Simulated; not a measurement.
Results of a calculation; reference values are marked as such.
Kinetic energies: the exact non-interacting value of the Kohn-Sham orbitals and orbital-free approximations, as 100 (|E| - |E exact|)/|E exact|, negative where the magnitude is too small. Species: N [He] 2s2 2p3; Se4+ [Ar] 3d10 4s2; Gd3+ [Xe] 4f7. Code: a radial shooting solver on a logarithmic mesh with Libxc functionals. Model: non-relativistic Kohn-Sham, r2SCAN, spin-polarised, spherical densities, point nucleus; meta-GGA in the generalised Kohn-Sham scheme. Every spin shell is full or empty, so the densities are truly spherical. Functionals are evaluated on that one density, not self-consistently.

functional             N     Se4+     Gd3+
exact (hartree)  54.4338  2396.30  10819.6
Thomas-Fermi       -9.06    -6.01    -4.98
von Weizsacker    -18.93   -52.57   -61.68
TF + vW           +72.00   +41.42   +33.34
TF + vW/9          -0.06    -0.74    -0.72
TF + vW/5          +7.15    +3.47    +2.68
APBEK              +0.30    +0.10    +0.04
revAPBEK           +0.94    +0.32    +0.20
Perdew 92          -0.04    -0.73    -0.72
Thakkar            +0.31    -0.48    -0.72
LKT               +45.14   +22.39   +17.40
PG1               +38.22   +17.72   +13.60
DePristo-Kress     -0.63    -0.09    -0.19
Ernzerhof          +1.41    -0.38    -0.48

Cost: 3 timed runs behind this needed 0.09 to 0.22 s of wall time each, on one thread (processor not recorded).
